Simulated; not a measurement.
Q: Neutral radon, [Rn]. Calculated with a radial shooting solver on a logarithmic mesh with Libxc functionals: non-relativistic Kohn-Sham, exchange-only LDA, spin-polarised, spherical densities, point nucleus. Every spin shell is full or empty, so the densities are truly spherical. Functionals are evaluated on that one density, not self-consistently. Rank these orbital-free kinetic functionals by their error against the exact value of the orbitals, and give that value: Thomas-Fermi, TF + vW, TF + vW/5, LC94, APBEK, revAPBEK, Thakkar, PG1, Ernzerhof.

A: Exact: 21852.3 hartree. From best to worst, with 100 (|E| - |E exact|)/|E exact| (equal figures are ties): LC94 +0.03, APBEK +0.06, revAPBEK +0.19, Ernzerhof -0.46, Thakkar -0.79, TF + vW/5 +2.41, Thomas-Fermi -4.50, PG1 +12.06, TF + vW +30.03.

The run behind this took 0.26 s of wall time on one thread (processor not recorded).
